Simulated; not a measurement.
Stepwise reaction of `COB(N)OC` with hydrogen fluoride, as a gas-phase model of exchange steps in deposition or etching. ΔE in kJ/mol.

Gas-phase electronic energies from the program, PBE0-D4/def2-TZVP geometries. CBS: MP2 limit from def2 TZ/QZ plus the TZ coupled-cluster correction, frozen cores. This one scheme is used for every species. Functionals use def2-TZVPP. B3LYP here is the variant with VWN-RPA as its local correlation; programs differ in this. One conformer a species, not always the lowest.

| step | reaction | PBE-D4 | B3LYP-D4 | ωB97M-V | CCSD(T)/CBS |
| --- | --- | --- | --- | --- | --- |
| 2 | `COB(N)F` + H–F → `NB(F)F` + CH₃OH | -20.9 | -21.1 | -21.1 | -16.0 |

(1) Give the row of step 1, `COB(N)OC` + H–F → `COB(N)F` + CH₃OH. (Best estimate.)

(2) By hand: ΔE of the 2 steps together at CCSD(T)/CBS.

Answers

(1) The calculation gave: 
| step | reaction | PBE-D4 | B3LYP-D4 | ωB97M-V | CCSD(T)/CBS |
| --- | --- | --- | --- | --- | --- |
| 1 | `COB(N)OC` + H–F → `COB(N)F` + CH₃OH | -24.8 | -26.3 | -26.2 | -20.0 |

(2) (-20.0) + (-16.0) = -36.0 kJ/mol, or -18.0 kJ/mol a step.

In ΔE the steps differ by no more than 4.0 kJ/mol. All are downhill at CCSD(T)/CBS. PBE-D4 differs from CCSD(T)/CBS by -4.9 to -4.8 kJ/mol a step. Isolated molecules leave out the surface, adducts and barriers. Largest T1 diagnostic: 0.011.

Wall times of runs on species here (2 to 14 atoms): PBE0-D4/def2-TZVPP single point (5 runs), 0.15 to 4.3 s each; PBE0-D4/def2-TZVP vibrational analysis (4 runs), 1.2 s to 2.2 min each. They ran on 2 to 8 threads of AMD EPYC 7R13 or Arm Neoverse V1 (where recorded). Some hosts were shared, and the program was a development build.
